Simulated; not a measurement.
Reactions of methyl acrylate (`C=CC(=O)OC`).

Calculated with an electronic-structure code (gas phase, PBE0-D4/def2-TZVP geometries, no zero-point term in ΔE). CBS: MP2 limit from def2 TZ/QZ plus the TZ coupled-cluster correction, frozen cores. This one scheme is used for every species. DFT in def2-TZVPP. For Ge, Mg, Se outer-core shells are correlated without core-valence functions, which leaves a few kJ/mol of doubt a bond. Scalar relativity is left out up to krypton. Each species was taken in one conformer, which may not be the lowest.

```csv
reaction,CCSD(T)/CBS(def2) (eV)
methyl acrylate + H₂O → `COC(=O)O` + ethylene,?
methyl acrylate + `[GeH3][SeH]` → `C=C[Se][GeH3]` + `COC=O`,0.37
methyl acrylate + H₂O → `C=CC(=O)O` + CH₃OH,0.21
methyl acrylate + `C[O][Al]([OH])[Cl]` → `C[O][Al]([Cl])[O]C` + `C=CC(=O)O`,?
methyl acrylate + `[CH3][Mg][OH]` → `C[CH2][Mg][OH]` + `C=CC(=O)O`,-0.17
methyl acrylate + NH₃ → `C=CC(N)=O` + CH₃OH,0.18
methyl acrylate + `C#CO` → `C#COC=C` + `COC=O`,0.58
```

(1) Fill in the missing values. (Estimate.)

Largest T1 diagnostic: 0.015, for `COC=O`.

Answers

(1) The program gave: methyl acrylate + H₂O → `COC(=O)O` + ethylene: +0.05 eV; methyl acrylate + `C[O][Al]([OH])[Cl]` → `C[O][Al]([Cl])[O]C` + `C=CC(=O)O`: +0.22 eV.

Wall times of runs on species here: PBE0-D4/def2-TZVP vibrational analysis (15 runs), 0.8 s to 3.2 min each. They ran on 2 to 4 threads of various AMD EPYC, Arm Neoverse and Intel Xeon processors (where recorded). Some shared hosts; development build.
